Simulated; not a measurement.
Reactions of C$_{2}$H$_{5}$BSe (`B[Se]C=C`).

Computed with an electronic-structure code on PBE0-D4/def2-TZVP structures; ΔE is electronic, products minus reactants. CCSD(T)/CBS adds triple-zeta CCSD(T) − MP2 to the extrapolated MP2 energy (def2 sets, frozen cores). This one scheme is used for every species. For Ge, Se outer-core shells are correlated without core-valence functions, which leaves a few kJ/mol of doubt a bond. Scalar relativity is left out up to krypton. One conformer a species, not always the lowest.

| reaction | MP2/CBS(def2) (kcal/mol) | HF/CBS(def2) (kcal/mol) | CCSD(T)/CBS(def2) (kcal/mol) |
| --- | --- | --- | --- |
| `B[Se]C=C` + `O[Si](O)(O)O` → `C=CO[Si](O)(O)O` + `B[SeH]` | 11.7 | 5.3 | 9.5 |
| `B[Se]C=C` + `C[SiH2]C#N` → `B[Se][SiH2]C` + `C=CC#N` | -11.1 | -11.3 | -10.8 |
| `B[Se]C=C` + `F[SiH2][SiH3]` → `B[Se][SiH2][SiH3]` + `C=CF` | 26.2 | 25.3 | 24.5 |
| `B[Se]C=C` + `[SiH3]Cl` → `B[Se][SiH2]Cl` + `C=C` | -21.9 | -21.8 | -21.6 |
| `B[Se]C=C` + `CC[NH][GeH3]` → `B[NH][GeH3]` + `C=C[Se]CC` | -21.3 | -19.4 | -20.3 |
| `B[Se]C=C` + `CC` → `B[Se]CC` + `C=C` | 1.5 | 1.3 | 0.9 |
| `B[Se]C=C` + `CCCC` → `B[SeH]` + `C=CC(C)CC` | -1.5 | -1.8 | -1.9 |
| `B[Se]C=C` + `O[SiH2][SeH]` → `C=C[Se][SiH2]O` + `B[SeH]` | 1.3 | 2.3 | 1.3 |
| `B[Se]C=C` + `C[SiH2]C=N` → `B[SiH2]C` + `C=C[Se]C=N` | 33.5 | 31.5 | 32.9 |

Largest T1 diagnostic: 0.014, for `B[Se][SiH2][SiH3]`.

Wall times of runs on species here: PBE0-D4/def2-TZVP vibrational analysis (17 runs), 12 s to 4.1 min each. They ran on 2 to 4 threads of various AMD EPYC, Arm Neoverse and Intel Xeon processors (where recorded), plus one NVIDIA H100 GPU for one of the runs. Some shared hosts and GPUs; development build.
